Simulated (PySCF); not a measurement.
A side-by-side comparison of computed properties.

First species: C7H15NSi.
Numbering: `[CH2:1]1[CH2:2][CH:3]([N:4]2[CH2:5][CH2:6][CH2:7][SiH2:8]2)[CH2:9]1` (hydrogens: H10, H11 on C1; H12, H13 on C2; H14 on C3; H15, H16 on C5; H17, H18 on C6; H19, H20 on C7; H21, H22 on Si8; H23, H24 on C9)

Geometry (GFN2-xTB, Å), atoms numbered from 1 in this order:
```xyz
24
C7H15NSi angstrom
C     -2.9404    0.0476   -0.7601
C     -2.0021    1.1603   -0.2713
C     -1.1146    0.1032    0.4038
N      0.2912    0.1906    0.1726
C      1.1125   -0.7158    0.9547
C      2.5666   -0.3172    0.7314
C      2.7383   -0.0188   -0.7551
Si     1.0883    0.7920   -1.2257
C     -1.9034   -1.0031   -0.3412
H     -3.8619   -0.0144   -0.1847
H     -3.1873    0.0719   -1.8191
H     -2.4373    1.9063    0.3901
H     -1.4841    1.6632   -1.0826
H     -1.2910    0.0572    1.4858
H      0.8387   -0.6359    2.0134
H      0.9478   -1.7579    0.6449
H      2.7701    0.5896    1.3034
H      3.2412   -1.1009    1.0811
H      2.8866   -0.9458   -1.3081
H      3.6113    0.6030   -0.9346
H      0.6016    0.3091   -2.5271
H      1.1200    2.2601   -1.2156
H     -1.3354   -1.3961   -1.1816
H     -2.2686   -1.8284    0.2665
```

Second species: C₈H₁₁N.
Z-matrix (Å and degrees, GFN2-xTB geometry), rows numbered from 1:
```
C 
N   1  1.4463
C   2  1.4559  1  112.83
C   3  1.5032  2  109.80  1   176.34
C   4  1.3898  3  119.79  2    63.81
C   5  1.3825  4  120.48  3  -178.41
C   6  1.3855  5  120.12  4     0.11
C   7  1.3835  6  119.77  5    -0.03
C   8  1.3847  7  120.05  6     0.14
H   1  1.0906  2  108.62  3    64.35
H   1  1.1017  2  113.49  3   -55.99
H   1  1.0883  2  109.02  3  -177.36
H   2  1.0165  1  109.80  3   121.87
H   3  1.0963  2  107.11  1   -64.25
H   3  1.1057  2  112.29  1    53.78
H   5  1.0795  4  118.99  3     1.29
H   6  1.0805  5  119.92  4  -179.88
H   7  1.0802  6  120.14  5   179.86
H   8  1.0806  7  120.13  6   179.96
H   9  1.0815  4  119.72  3    -1.75
```

Levels: PBE0/pcSseg-1 for HOMO energy, LUMO energy and HOMO–LUMO gap. Geometries: GFN2-xTB. All species are isolated and taken at one optimised geometry, non-relativistic unless stated. Electronic properties by PySCF.

The conformers computed, where there is a choice (atom-mapped SMILES and torsion angles):
- `[CH3:1][NH:2][CH2:3][c:4]1[cH:5][cH:6][cH:7][cH:8][cH:9]1`: C1–N2–C3–C4 176°, N2–C3–C4–C5 64°

The conformers of `C1CC(N2CCC[SiH2]2)C1` aren't listed.

```csv
property,column X,column Y
HOMO energy,-6.03 eV,-6.43 eV
LUMO energy,0.95 eV,-0.17 eV
HOMO–LUMO gap,6.98 eV,6.26 eV
```

Q: Which column belongs to which species?

A: Column X is the first species and column Y the second. The first has 24 atoms and 78 electrons, the second 20 and 66.

Q: How does each property change from the first species to the second?

A: HOMO energy -0.40 eV; LUMO energy -1.12 eV; HOMO–LUMO gap -0.72 eV.

Time and hardware: of two timed runs behind this (PBE0/pcSseg-1 NMR shielding; inputs of 20 to 24 atoms), the shorter took 40 s of wall time and the longer 2 min, on one thread of Arm Neoverse N1 (where recorded). Some hosts were shared, so the times are rough.
